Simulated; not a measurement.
`C[B]([GeH3])[SeH]` + `OC(F)[SiH3]` → `OC(F)([SiH3])[SeH]` + `C[BH][GeH3]`  (formal exchange of groups at the Se–B bond)

Gas-phase electronic energies from the program, PBE0-D4/def2-TZVP geometries. CCSD(T)/CBS is the MP2 limit (def2-TZVPP, def2-QZVPP) plus CCSD(T) − MP2 in def2-TZVPP, frozen cores. Functionals use def2-TZVPP. B3LYP here is the variant with VWN-RPA as its local correlation; programs differ in this. For Ge, Se outer-core shells are correlated without core-valence functions, which leaves a few kJ/mol of doubt a bond. Scalar relativity is left out up to krypton. Each species was taken in one conformer, which may not be the lowest.

```tsv
level	ΔE (kcal/mol)
r2SCAN-D4	33.5
B2PLYP	34.2
B3LYP	33.4
MP2/def2-TZVPP	35.5
CCSD(T)/def2-TZVPP	34.7
MP2/def2-QZVPP	35.3
HF/CBS(def2)	34.4
CCSD/CBS(def2)	34.5
```

(1) What does CCSD(T)/CBS give? (Best estimate.)

Largest T1 diagnostic among the species: 0.012.

Answers

(1) The program gave: +34.4 kcal/mol. The listed levels differ from it by -0.9, -0.2, -1.0, 1.1, 0.3, 0.9, 0.0, 0.1 kcal/mol.

From PBE to PBE0 (25 % exact exchange), in def2-TZVPP and without D4, ΔE moves by +1.0 kcal/mol.

CCSD(T)/CBS has its own doubt, a few kJ/mol and more with outer-core shells, so smaller differences from it don't rank the levels.

Wall-clock times of runs on species here (9 to 11 atoms): PBE0-D4/def2-TZVPP single point (4 runs), 3.3 to 4.4 s each; CCSD(T)/def2-TZVPP single point (4 runs), 1.7 to 5.5 min each. They ran on 2 to 4 threads of Arm Neoverse V1 or virtual AMD Turin (where recorded). Some hosts were shared with other jobs. The program was a development build.
